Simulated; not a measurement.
CH$_{9}$AsOSi, singlet: at the end structure of a reaction step.

Input (in.yaml):

```yaml
crystal:
  periodic: [false, false, false]
  atoms:
    - {symbol: Si, position_ang: [-0.313452, 0.906732, 1.926079]}
    - {symbol: O, position_ang: [1.372345, -0.595937, -1.316293]}
    - {symbol: C, position_ang: [0.456812, -1.664095, -1.336857]}
    - {symbol: H, position_ang: [0.276575, 1.945406, 2.808159]}
    - {symbol: H, position_ang: [-1.407864, 0.212814, 2.652042]}
    - {symbol: H, position_ang: [0.733186, -0.076177, 1.548626]}
    - {symbol: H, position_ang: [0.911130, 0.189270, -1.009007]}
    - {symbol: As, position_ang: [-1.284315, 2.010360, 0.066560]}
    - {symbol: H, position_ang: [0.048731, -1.883864, -0.341641]}
    - {symbol: H, position_ang: [-0.378618, -1.485876, -2.025719]}
    - {symbol: H, position_ang: [0.998099, -2.545527, -1.682022]}
    - {symbol: H, position_ang: [0.067033, 2.277254, -0.587253]}
    - {symbol: H, position_ang: [-1.479463, 0.709638, -0.702774]}
basis:
  gaussian: {orbitals: def2-TZVPP}
correlation: {method: ccsd_t}
```

Launched with

```bash
dft run in.yaml --threads 8 --pin off --events-out ev --progress --plain --max-ram 19148MiB
```

The run's output:

```
Functional definition: HF
  name "HF"
  cite "Fock, Z. Phys. 61, 126 (1930) doi:10.1007/BF01340294"
  parent pbe
  exchange = exact_x
  correlation = 0
1635 factors; integrals over basis functions are off by at most 1.2e-3 eV
mean field evaluation 1: about -71865.9317 eV, gradient 3.3e1 eV
mean field evaluation 2: about -71866.1753 eV, gradient 3.3e1 eV
mean field evaluation 4: about -71869.0901 eV, gradient 4.0e0 eV
mean field evaluation 8: about -71869.1577 eV, gradient 2.6e-1 eV
mean field evaluation 16: about -71869.1582 eV, gradient 1.5e-6 eV
mean field -71869.15819037 eV, -2641.1428488309 hartree, gradient 1.5e-6 eV, S^2 0.000000; 0 other end points of the search recorded, 0 dependent functions left out
16 core orbitals not correlated: weight in the atoms' cores, before any rotation towards them, 1.000 or more for the frozen orbitals, at most 0.000 for the correlated occupied ones
reference -71869.15819037 eV, -2641.1428488309 hartree; 19, 19 occupied and 243, 243 virtual orbitals, 1635 factors
second order -22.92464177 eV of doubles, -0.00000000 eV of singles
cycle   1  -23.61513935 eV  change   -6.9e-1 eV  update   1.0e-1
cycle   2  -24.30559339 eV  change   -6.9e-1 eV  update   3.1e-2
cycle   3  -24.38661958 eV  change   -8.1e-2 eV  update   1.3e-2
cycle   4  -24.37674074 eV  change    9.9e-3 eV  update   3.6e-3
cycle   5  -24.37662372 eV  change    1.2e-4 eV  update   1.5e-3
cycle   6  -24.37623955 eV  change    3.8e-4 eV  update   4.4e-4
cycle   7  -24.37595872 eV  change    2.8e-4 eV  update   1.5e-4
cycle   8  -24.37598088 eV  change   -2.2e-5 eV  update   5.7e-5
cycle   9  -24.37599811 eV  change   -1.7e-5 eV  update   2.1e-5
perturbative correction -0.83605573 eV, -0.0307244814 hartree
Total energy: -71894.37024421 eV, -2642.0693747204 hartree
```

The run took 3 min on 8 CPU threads of an Arm Neoverse V2 (shared host), with 7.8 GiB of host memory at its peak.
